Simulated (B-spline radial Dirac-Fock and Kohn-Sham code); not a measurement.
**Yb³⁰⁺: L3-M23M23 lines in intermediate coupling**

System: Yb³⁰⁺, 1s2 2s2 2p6 3s2 3p6 3d10 4s2 4p6 4d4.

These are calculated numbers from a radial B-spline solver; the model is Dirac-Fock ΔSCF + Breit + QED. The two-hole levels come from diagonalising the Coulomb interaction among the jj configurations; intensities are independent-particle Coulomb rates. Kinetic energies are from the vacuum level. Correlation and solid-state effects are left out. Open outer shells are spectators and are not coupled to the holes.

```
kinetic energy (eV)  J  leading jj holes (weight)  leading LS term (weight)
             3373.5  0                M2M2 (1.00)                ³P0 (0.63)
             3606.6  2                M2M3 (1.00)                ¹D2 (0.69)
             3615.9  1                M2M3 (1.00)                ³P1 (1.00)
             3823.4  0                M3M3 (1.00)                ¹S0 (0.63)
             3841.1  2                M3M3 (1.00)                ³P2 (0.69)
```

The intensity is shared as follows: 3841.1 eV 42.6 %, 3606.6 eV 30.7 %, 3615.9 eV 13.4 %, 3823.4 eV 13.1 %, 3373.5 eV 0.2 %.

The strongest line, by its leading LS label ³P2, lies at 3841.1 eV. The mean weight of the leading component is 1.00 in jj and 0.73 in LS coupling, so jj labels describe these levels better.
